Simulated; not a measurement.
Coulomb parameter of the 6d shell of neutral meitnerium in the model configuration [Rn] 5f14 6d8 7s1, as a second difference U = [E(n + 0.5) + E(n - 0.5) - 2 E(n)] / (0.5)^2 with all orbitals relaxed. "Bare": the charge of the atom changes with n. "Screened": the 7s shell takes up the change at fixed total charge, which measures U(6d,6d) + U(7s,7s) - 2 U(6d,7s). Method: scalar-relativistic Kohn-Sham, PBE, spin-unpolarised, spherical densities, finite nucleus; Fermi nuclear charge, rms radius 6.02 fm (estimated from 0.836 A^(1/3) + 0.57 fm); computed with a radial shooting solver on a logarithmic mesh with Libxc functionals.

case                   configuration  E - E(n) (eV)
start              [Rn] 5f14 6d8 7s1          0.000
bare +0.5        [Rn] 5f14 6d8.5 7s1         -1.543
bare -0.5        [Rn] 5f14 6d7.5 7s1          3.594
screened +0.5  [Rn] 5f14 6d8.5 7s0.5          1.316
screened -0.5  [Rn] 5f14 6d7.5 7s1.5         -1.231

U(bare) = 8.202 eV, U(screened by 7s) = 0.340 eV, against the Slater integral F0(6d,6d) = 12.188 eV with frozen orbitals. The step up makes a negative ion, whose loosely bound charge lowers the bare value.

Timing: 5 timed runs behind this took 0.19 to 0.2 s of wall time each (median 0.19 s), on one thread (processor not recorded).
